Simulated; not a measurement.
A structure relaxed at PBE0-D4/def2-TZVP, charge 0, multiplicity 1:

```
atom   x (Å)   y (Å)   z (Å)
  C1  -2.371  -1.222  -0.947
  C2  -1.206  -0.640  -0.701
 Te3  -0.545   0.000   1.171
  C4   1.301   0.668   0.466
  C5   2.263   1.194   1.210
  H6  -3.102  -1.428  -0.173
  H7  -2.635  -1.519  -1.956
  H8  -0.496  -0.449  -1.501
  H9   1.423   0.553  -0.608
 H10   3.193   1.521   0.757
 H11   2.175   1.323   2.283
```

**Question.** Give its formula and SMILES.

**Answer.** C4H6Te, `C=C[Te]C=C`.

**Question.** Point group (tolerance 0.08 Å, 0.16 Å for H)?

**Answer.** C2v.

**Question.** Summarise the bond lengths by kind.

**Answer.** 2 × C–C 1.325 Å; 6 × C–H 1.085 to 1.087 Å; 2 × C–Te 2.086 Å.

All numbers were calculated with an electronic-structure code.

Wall-clock time of a run on this molecule: PBE0-D4/def2-TZVP vibrational analysis, 3.2 min. It ran on 4 threads of Arm Neoverse V1. Shared host; development build.
